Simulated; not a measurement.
Two isomers of CH6GeOSi: A = `[CH3][GeH]1[O][SiH2]1`, B = `[CH3][Ge][O][SiH3]`.

Gas-phase electronic energies from the program, PBE0-D4/def2-TZVP geometries. CBS: MP2 limit from def2 TZ/QZ plus the TZ coupled-cluster correction, frozen cores. DFT in def2-TZVPP. B3LYP here is the variant with VWN-RPA as its local correlation; programs differ in this. For Ge outer-core shells are correlated without core-valence functions, which leaves a few kJ/mol of doubt a bond. Scalar relativity is left out up to krypton. Each species was taken in one conformer, which may not be the lowest.

Which is lower in electronic energy at CCSD(T)/CBS, and by how much? (An estimate is asked.)

The program gave: B, by 17.8 kcal/mol.

Give E(B) − E(A) in kcal/mol with BLYP-D4, r2SCAN-D4, CCSD(T)/def2-SVP, CCSD/def2-TZVPP, B3LYP, PBE-D4, LDA (SPW92). (Estimate.)

The calculation gave: BLYP-D4 -22.0, r2SCAN-D4 -13.7, CCSD(T)/def2-SVP -21.2, CCSD/def2-TZVPP -18.4, B3LYP -21.5, PBE-D4 -14.2, LDA (SPW92) -10.5. None reverses the order clearly.

Does the order hold for the free energy at 298.15 K (harmonic terms from PBE0-D4)? (Best estimate.)

Computed: Yes: G(B) − G(A) = -19.9 kcal/mol, for one conformer each.

Largest T1 diagnostic: 0.014.

In def2-TZVPP, CCSD(T) changes the Hartree–Fock value by +10.5 kcal/mol (the triples alone add +1.7 kcal/mol) and MP2 changes it by +12.2 kcal/mol. At CCSD(T), def2-SVP lies −3.4 kcal/mol from the extrapolated value and def2-TZVPP +1.2 kcal/mol.

Wall-clock times of runs on species here (10 atoms): BLYP-D4/def2-TZVPP single point (2 runs), 1.6 to 4.7 s each; PBE0-D4/def2-TZVP vibrational analysis (2 runs), 94 s to 7.9 min each. They ran on 2 to 4 threads of virtual AMD Turin (where recorded). Some hosts were shared, so the times are rough. The program was a development build.
